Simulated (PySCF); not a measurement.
These compounds are isomers of formula C4H2F2O3.

A. SMILES O1C=CC(=O)OC1(F)F
B. `O=c1occ(C(F)F)o1`
C. `O=C1OC(=O)C1C(F)F`
D. SMILES O=C(O)C1=CC(F)(F)O1

Spectrum 1. 1H NMR (500 MHz, computed): δ 6.85 (br s, 1H), 6.61 (m, 1H). 13C{1H} NMR (computed): δ 167.9 (C), 161.1 (C), 130.3 (CH), 127.3 (C).

Spectrum 2. 1H NMR (500 MHz, computed): δ 6.47 (m, 1H), 4.20 (m, 1H). 13C{1H} NMR (computed): δ 164.7 (C), 117.2 (CH), 67.2 (CH).

Spectrum 3. 1H NMR (500 MHz, computed): δ 7.35 (m, 1H), 5.72 (d, 1H). 13C{1H} NMR (computed): δ 164.0 (CH), 157.2 (C), 130.0 (C), 104.0 (CH).

Spectrum 4. 1H NMR (500 MHz, computed): δ 7.56 (m, 1H), 6.87 (m, 1H). 13C{1H} NMR (computed): δ 155.7 (C), 148.7 (C), 138.8 (CH), 114.3 (CH).

[PySCF 2.14.0 with density-fitted response routines: shielding tensors at PBE0/pcSseg-1 (GIAO); structure optimised with GFN2-xTB; non-relativistic Hamiltonian; gas phase; single conformer; averaged over atoms made equivalent by symmetry, fast rotation or ring inversion]

Chemical shifts δ = σref − σ; 1H, 13C vs TMS, all at this level. Splittings of carbon signals by F and P are missing where no couplings were computed. Where no couplings were computed, multiplicities follow the n + 1 count of equivalent neighbours, and m marks all less simple cases (inequivalent or close neighbours, rings, F or P nearby). Acid and N–H amide carbonyl carbons lie up to 10 ppm further downfield in solution (hydrogen bonding). Shifts are as computed. Against solution values, carbons near 30 ppm lie about +3 ppm off and those near 130 ppm about +5 ppm. Of 1211 compounds with measured shifts, 218 miss one by over three times the rms of a fit or turn the order of signals round; such compounds aren't used in these exercises. OH and NH positions are gas-phase values without hydrogen bonding to other molecules.

Match each spectrum to its structure.

Answers

1–D, 2–C, 3–A, 4–B.

- Spectrum 1 (D): 4 13C signals; δC 167.9 is an alkene carbon bearing oxygen; δC 161.1 is a carboxylic acid carbon.
- Spectrum 2 (C): 3 13C signals; δC 164.7 is an anhydride carbonyl carbon; δC 117.2 is an sp3 CH bonded to 2 F.
- Spectrum 3 (A): 4 13C signals; δC 164.0 is an alkene carbon bearing oxygen; δC 157.2 is an ester carbonyl carbon.
- Spectrum 4 (B): 4 13C signals; δC 114.3 is an sp3 CH bonded to 2 F, on an unsaturated ring; δH 6.87 is the hydrogen on an sp3 CH bonded to 2 F, on an unsaturated ring.

Cost: 4 timed runs behind this (PBE0/pcSseg-1 NMR shielding; inputs of 11 atoms) took 27 to 32 s of wall time each, on one thread (processor not recorded).
